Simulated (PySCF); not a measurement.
PySCF 2.14.0 with density-fitted response routines calculation with GIAO PBE0/pcSseg-1 shieldings and structure optimised with GFN2-xTB; one computed conformer, no solvent, non-relativistic Hamiltonian, averaged over atoms made equivalent by symmetry, fast rotation or ring inversion.

Referencing at the same level of theory: 1H (σref 31.72), 13C (σref 186.93) against TMS. Shifts are as computed. Against solution values, carbons near 30 ppm lie about +3 ppm off and those near 130 ppm about +5 ppm; carbons on Cl a further +6 ppm. Of 1211 compounds with measured shifts, 218 miss one by over three times the rms of a fit or turn the order of signals round; such compounds aren't used in these exercises. Carbons bonded to Cl come out too deshielded. OH and NH positions are gas-phase values without hydrogen bonding to other molecules.

Question: Order these molecules by the shift of their most shielded carbon, lowest δ first.
A. O=C=C(Cl)C[SiH2][SiH3]
B. FC(F)C1=C/C=C\C=C/C=C\1
C. COC1=C[Si@@H](O)C=C1F

Answer: A (14.1 ppm, allylic sp3 CH2 bonded to Si), C (56.8 ppm, methyl carbon bonded to O), B (120.3 ppm, allylic sp3 CH bonded to 2 F).

Question: Order these molecules by the shift of their most deshielded carbon-bound hydrogen, lowest δ first.
A. COC1=C[Si@@H](O)C=C1F
B. FC(F)C1=C/C=C\C=C/C=C\1
C. CP(C)C[SiH3]
D. O=C=C(Cl)C[SiH2][SiH3]

Answer: C (1.02 ppm, hydrogen on a methyl carbon bonded to P), D (1.73 ppm, hydrogen on an allylic sp3 CH2 bonded to Si), A (4.96 ppm, hydrogen on an alkene CH), B (6.70 ppm, hydrogen on an alkene CH).

Question: How many 13C and 1H signals does each give (equivalence by symmetry and fast rotation, but not about amide C–N or C=N bonds)? `COC1=C[Si@@H](O)C=C1F`, `CP(C)C[SiH3]`, `O=C=C(Cl)C[SiH2][SiH3]`, `FC(F)C1=C/C=C\C=C/C=C\1`

Answer: COC1=C[Si@@H](O)C=C1F: 5 C, 5 H; CP(C)C[SiH3]: 2 C, 3 H; O=C=C(Cl)C[SiH2][SiH3]: 3 C, 3 H; FC(F)C1=C/C=C\C=C/C=C\1: 9 C, 8 H.

Cost: 4 timed runs behind this (PBE0/pcSseg-1 NMR shielding; inputs of 14 to 19 atoms) took 14 to 53 s of wall time each, on one thread of AMD EPYC 7R43 or Arm Neoverse V1 (where recorded). Some hosts were shared, so the times are rough.
